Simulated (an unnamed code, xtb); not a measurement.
One start, two levels: BH3(SMe2) (intended: bonds 3 B–H, 1 B–S, 6 C–H, 2 C–S), reference geometry (rough xTB geometry).

```xyz
13

B     -0.0805     1.7296    -0.1181
H      0.8801     2.2360    -0.5944
H     -0.8963     1.3809    -0.9103
H     -0.5157     2.3161     0.8141
C      1.0768    -0.8592    -0.8475
S      0.6167     0.0539     0.6560
C     -0.9293    -0.8283     1.0406
H      0.2693    -0.7947    -1.5713
H      1.2946    -1.8922    -0.5930
H      1.9651    -0.3802    -1.2483
H     -1.5943    -0.7832     0.1834
H     -1.3855    -0.3213     1.8848
H     -0.7012    -1.8574     1.3042
```
Charge 0, spin multiplicity 1.

With GFN2-xTB as run in xtb 6.7.1 the first stationary point (minimum) lies 0.04 kcal/mol below the start; the intended bonds are there; point group Cs.

Question: What does PBE0/def2-TZVP, restricted in the unnamed code give from the same start?

Answer: The same connectivity: the first stationary point (minimum) lies 1.33 kcal/mol below the start; the intended bonds are there; point group Cs.
Distances (Å): B1–H2 1.210, B1–H3 1.212, B1–H4 1.210, B1–S6 1.926, C5–S6 1.789, C5–H8 1.090, C5–H9 1.090, C5–H10 1.089, S6–C7 1.790, C7–H11 1.090, C7–H12 1.089, C7–H13 1.090; angles (°): H2–B1–H3 115.0, H2–B1–H4 113.5, H2–B1–S6 103.1, H3–B1–H4 115.0, H3–B1–S6 105.3, H4–B1–S6 103.1, S6–C5–H8 109.4, S6–C5–H9 110.2, S6–C5–H10 106.7, H8–C5–H9 111.3, H8–C5–H10 109.4, H9–C5–H10 109.7, B1–S6–C5 103.6, B1–S6–C7 103.6 (the first ones only).  Bonds are judged by distance (1.2 times the sum of covalent radii, 1.32 for bridging hydrogen, 1.5 where pieces are held stiffly; atoms across a flat four-ring of two O, N, S or halogen bridges, and doubly bridged s-block atoms, are not joined).
